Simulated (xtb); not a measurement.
xtb input (GFN-FF):

```bash
xtb mol.xyz --gfnff --opt tight --chrg 0 --uhf 1
```
mol.xyz:
```
2

Ti    -0.00000000    -0.00000000    -0.37574729
N      0.00000000     0.00000000     1.18092005
```

Output:

```
-----------------------------------------------------------
     |                   =====================                   |
     |                           x T B                           |
     |                   =====================                   |
     |                         S. Grimme                         |
     |          Mulliken Center for Theoretical Chemistry        |
     |                    University of Bonn                     |
      -----------------------------------------------------------

   xtb is free software: you can redistribute it and/or modify it under
   the terms of the GNU Lesser General Public License as published by
   the Free Software Foundation, either version 3 of the License, or
   (at your option) any later version.

   xtb is distributed in the hope that it will be useful,
   but WITHOUT ANY WARRANTY; without even the implied warranty of
   MERCHANTABILITY or FITNESS FOR A PARTICULAR PURPOSE.  See the
   GNU Lesser General Public License for more details.

   Cite this work as:
   * C. Bannwarth, E. Caldeweyher, S. Ehlert, A. Hansen, P. Pracht,
     J. Seibert, S. Spicher, S. Grimme, WIREs Comput. Mol. Sci., 2020, 11,
     e01493. DOI: 10.1002/wcms.1493

   for GFN2-xTB:
   * C. Bannwarth, S. Ehlert and S. Grimme., J. Chem. Theory Comput., 2019,
     15, 1652-1671. DOI: 10.1021/acs.jctc.8b01176
   for GFN1-xTB:
   * S. Grimme, C. Bannwarth, P. Shushkov, J. Chem. Theory Comput., 2017,
     13, 1989-2009. DOI: 10.1021/acs.jctc.7b00118
   for GFN0-xTB:
   * P. Pracht, E. Caldeweyher, S. Ehlert, S. Grimme, ChemRxiv, 2019, preprint.
     DOI: 10.26434/chemrxiv.8326202.v1
   for GFN-FF:
   * S. Spicher and S. Grimme, Angew. Chem. Int. Ed., 2020, 59, 15665-15673.
     DOI: 10.1002/anie.202004239

   for ALPB and GBSA implicit solvation:
   * S. Ehlert, M. Stahn, S. Spicher, S. Grimme, J. Chem. Theory Comput.,
     2021, 17, 4250-4261. DOI: 10.1021/acs.jctc.1c00471

   for ddCOSMO and CPCM-X implicit solvation:
   * M. Stahn, S. Ehlert, S. Grimme, J. Phys. Chem. A,
     2023, XX, XXXX-XXXX. DOI: 10.1021/acs.jpca.3c04382

   for DFT-D4:
   * E. Caldeweyher, C. Bannwarth and S. Grimme, J. Chem. Phys., 2017,
     147, 034112. DOI: 10.1063/1.4993215
   * E. Caldeweyher, S. Ehlert, A. Hansen, H. Neugebauer, S. Spicher,
     C. Bannwarth and S. Grimme, J. Chem. Phys., 2019, 150, 154122.
     DOI: 10.1063/1.5090222
   * E. Caldeweyher, J.-M. Mewes, S. Ehlert and S. Grimme, Phys. Chem. Chem. Phys.
     2020, 22, 8499-8512. DOI: 10.1039/D0CP00502A

   for sTDA-xTB:
   * S. Grimme and C. Bannwarth, J. Chem. Phys., 2016, 145, 054103.
     DOI: 10.1063/1.4959605

   in the mass-spec context:
   * V. Asgeirsson, C. Bauer and S. Grimme, Chem. Sci., 2017, 8, 4879.
[...]

........................................................................
.............................. CYCLE    4 ..............................
........................................................................
     iter. time                 ...        0 min,  0.000 sec
 * total energy  :    -0.2830306 Eh     change       -0.9241119E-06 Eh
   gradient norm :     0.0004692 Eh/α   predicted    -0.1292616E-05 (  39.88%)
   displ. norm   :     0.0014866 α      lambda       -0.4650987E-06
   maximum displ.:     0.0014866 α      in ANC's #1, #1, #1, ...

   *** GEOMETRY OPTIMIZATION CONVERGED AFTER 4 ITERATIONS ***

------------------------------------------------------------------------
 total energy gain   :        -0.0074785 Eh       -4.6928 kcal/mol
 total RMSD          :         0.1558652 a0        0.0825 Å
 total power (kW/mol):        -4.9086908 (step)********** (real)
------------------------------------------------------------------------

 ANCopt (total)                0 d,  0 h,  0 min,  0.002 sec
 optimizer setup                ...        0 min,  0.000 sec ( 11.108%)
 model hessian                  ...        0 min,  0.000 sec (  3.050%)
 ANC generation                 ...        0 min,  0.000 sec ( 16.203%)
 coordinate transformation      ...        0 min,  0.000 sec (  3.988%)
 single point calculation       ...        0 min,  0.000 sec ( 18.885%)
 optimization log               ...        0 min,  0.000 sec ( 13.977%)
 hessian update                 ...        0 min,  0.000 sec (  0.791%)
 rational function              ...        0 min,  0.000 sec ( 17.774%)

================
 final structure:
================
2
 xtb: 6.7.1 (edcfbbe)
Ti           0.00000000000000        0.00000000000000       -0.45822757540146
N            0.00000000000000        0.00000000000000        1.26340033540146
Note: The following floating-point exceptions are signalling: IEEE_DIVIDE_BY_ZERO IEEE_UNDERFLOW_FLAG IEEE_DENORMAL
normal termination of xtb

 Bond Distances (Angstroems)
 ---------------------------
Ti1-N2=1.7216        N2-Ti1=1.7216
 Ti N  Rav=1.7216 sigma=0.0000  Rmin=1.7216  Rmax=1.7216     1

 selected bond angles (degree)
 --------------------

 selected dihedral angles (degree)
 ---------------------------------

           -------------------------------------------------
          |                Final Singlepoint                |
           -------------------------------------------------
         :::::::::::::::::::::::::::::::::::::::::::::::::::::
         ::                     SUMMARY                     ::
         :::::::::::::::::::::::::::::::::::::::::::::::::::::
         :: total energy              -0.283030577970 Eh    ::
         :: gradient norm              0.000469152833 Eh/a0 ::
         ::.................................................::
         :: bond energy               -0.200912853702 Eh    ::
         :: angle energy               0.000000000000 Eh    ::
         :: torsion energy             0.000000000000 Eh    ::
         :: repulsion energy           0.000367847425 Eh    ::
         :: electrostat energy        -0.082057411418 Eh    ::
         :: dispersion energy         -0.000428160275 Eh    ::
         :: HB energy                  0.000000000000 Eh    ::
         :: XB energy                  0.000000000000 Eh    ::
         :: bonded atm energy          0.000000000000 Eh    ::
         :: external energy            0.000000000000 Eh    ::
         :: add. restraining           0.000000000000 Eh    ::
         :: total charge               0.000000000000 e     ::
         :::::::::::::::::::::::::::::::::::::::::::::::::::::

           -------------------------------------------------
          |                Property Printout                |
           -------------------------------------------------

molecular dipole:
                 x           y           z       tot (Debye)
 q only:        0.000       0.000      -1.333       3.387
           -------------------------------------------------
          |                Geometry Summary                 |
           -------------------------------------------------

      molecular mass/u    :       61.8734482
   center of mass at/Å    :        0.0000000       0.0000000      -0.0684912
  moments of inertia/u·Å² :        0.0000000E+00   0.3211768E+02   0.3211768E+02
rotational constants/cm⁻¹ :             Infinity   0.5248708E+00   0.5248708E+00

 * 1 selected distances

     #   Z          #   Z                                           value/Å
     0   0          0   0                                         0.0000000 (max)

 * 0 distinct bonds (by element types)

   Z      Z             #   av. dist./Å        max./Å        min./Å

optimized geometry written to: xtbopt.xyz

           -------------------------------------------------
          | TOTAL ENERGY               -0.283030577970 Eh   |
          | GRADIENT NORM               0.000469152833 Eh/α |
           -------------------------------------------------
########################################################################
[WARNING] Runtime exception occurred
-1- gfnff_setup: Could not read topology file.
########################################################################

------------------------------------------------------------------------
------------------------------------------------------------------------
 total:
 SCF:
 ANC optimizer:
```
